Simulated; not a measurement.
All-electron atom: Mt V in [Rn] 5f14 6d5 (the NIST ground configuration). All-electron calculation, non-relativistic Kohn-Sham, r2SCAN, spin-polarised, spherical densities, point nucleus; open shells are filled with parallel spins first (spin-orbit coupling, left out, can overturn this in heavy ions); meta-GGA in the generalised Kohn-Sham scheme; relativity is left out, which matters for an element this heavy. Program: a radial shooting solver on a logarithmic mesh with Libxc functionals.

Radial electron density D(r) = 4 pi r^2 rho(r):

r (bohr)   D(r) (e/bohr)   spin D(r)
0.0006182          3.945  -0.0000277
0.0007197          5.230  -0.0000368
0.0008312          6.808  -0.0000479
0.0009677          8.957  -0.0000630
0.001118           11.56  -0.0000813
0.001301           15.06   -0.000106
0.001502           19.22   -0.000135
0.001749           24.69   -0.000174
0.002036           31.43   -0.000221
0.002352           39.14   -0.000276
0.002738           48.78   -0.000344
0.003162           59.35   -0.000419
0.003681           71.89   -0.000509
0.004251           84.78   -0.000604
0.004949           98.90   -0.000711
0.005715           112.0   -0.000816
0.006653           124.5   -0.000928
0.007746           134.4    -0.00104
0.008945           140.4    -0.00113
0.01041            142.7    -0.00121
0.01203            141.3    -0.00123
0.014              137.5    -0.00108
0.01617            134.2   -0.000549
0.01882            134.6    0.000982
0.02174            141.2     0.00433
0.02531            155.9      0.0117
0.02946            176.2      0.0258
0.03403            195.1      0.0486
0.03961            207.7      0.0853
0.04575            208.2       0.132
0.05326            198.5       0.188
0.06151            187.6       0.232
0.0716             184.9       0.247
0.08269            194.5       0.210
0.09627            208.8       0.117
0.1121             210.6      0.0117
0.1294             193.4     -0.0273
0.1507             166.8      0.0603
0.174              153.7       0.246
0.2026             160.1       0.409
0.234              167.8       0.382
0.2724             152.7       0.162
0.3145             115.5    -0.00577
0.3662             77.68       0.141
0.4263             64.11       0.598
0.4923             69.23       0.914
0.5731             72.08       0.717
0.6619             62.03       0.171
0.7706             44.29      -0.112
0.8899             30.41       0.440
1.036              22.21        1.83
1.196              17.93        3.28
1.393              13.85        4.15
1.622              9.451        3.98
1.873              5.673        3.06
2.18               2.797        1.86
2.518              1.208       0.930
2.931             0.4088       0.352
3.385             0.1180       0.109
3.941            0.02419      0.0233
4.551           0.003962     0.00389
5.298          0.0003995    0.000397

D(r) has 5 maxima, at r = 0.0105, 0.0429, 0.106, 0.234, 0.551 bohr, and minima at 0.0174, 0.0682, 0.177, 0.430 bohr, inside which lie 1.89, 11.33, 31.60, 61.95 electrons.

Run time: the calculation behind this took 0.22 s of wall time on one thread (processor not recorded).
